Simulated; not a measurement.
Spin states of isotetrasilane, started from a rough parent molecule geometry. Each multiplicity (1, 3) was relaxed separately from this start (or a copy with other small noise):

```xyz
14

Si    -0.0335     2.1113    -0.7516
Si     0.0548     0.1756     0.5326
Si     1.8904    -1.1821     0.1025
Si    -1.9181    -1.0541     0.4504
H      1.2268     2.9296    -0.6310
H     -0.1351     1.7483    -2.1398
H     -1.1094     3.0009    -0.4043
H      0.1726     0.5927     1.9347
H      3.1893    -0.4021     0.2212
H      1.8420    -1.6093    -1.3003
H      2.0092    -2.3183     0.8862
H     -1.9377    -2.2424     1.2983
H     -3.1084    -0.2389     0.7865
H     -2.1429    -1.5112    -0.9854
```

Charge 0. Energies are electronic, without zero-point terms. Runs at multiplicity 5 are not shown (unconverged, doubtful or too high), so this orders the listed states alone. The multiplicity alone is fixed; the spatial state is the one that the search reached.

Results with PBE0/def2-TZVP (unrestricted):

```tsv
state	ΔE (kcal/mol)	<S²>	point group	bonding	Hessian
singlet	0.0	0.00	C3v	same bonds	minimum
triplet	71.6	2.01	C1	complex of H7Si3 + H3Si (closest contact H···H 3.3 Å), [SiH3].[SiH3][SiH][SiH3]	very flat minimum (lowest mode 9 cm⁻¹; its symmetry is not resolved)
```

- singlet: Bonds (Å): Si1–Si2 2.341, Si1–H5 1.488, Si1–H6 1.488, Si1–H7 1.488, Si2–Si3 2.341, Si2–Si4 2.341, Si2–H8 1.493, Si3–H9 1.488 (the first ones only); angles (°): Si2–Si1–H5 110.7, Si2–Si1–H6 109.6, Si2–Si1–H7 110.7, H5–Si1–H6 108.6, H5–Si1–H7 108.7, H6–Si1–H7 108.6, Si1–Si2–Si3 110.3, Si1–Si2–Si4 110.3 (the first ones only).
- triplet: Distances (Å): Si1–Si2 2.326, Si1–H5 1.487, Si1–H6 1.487, Si1–H7 1.490, Si2–Si4 2.326, Si2–H8 1.491, Si3–H9 1.487, Si3–H10 1.487 (the first ones only); angles (°): Si2–Si1–H5 109.8, Si2–Si1–H6 108.7, Si2–Si1–H7 112.2, H5–Si1–H6 109.1, H5–Si1–H7 108.4, H6–Si1–H7 108.6, Si1–Si2–Si4 118.4, Si1–Si2–H8 113.2 (the first ones only); closest contact between the pieces: H6···H10 3.29.

triplet: Which piece holds the spin is not read from the run.
triplet: Distances between the pieces and their soft modes are only loosely converged.
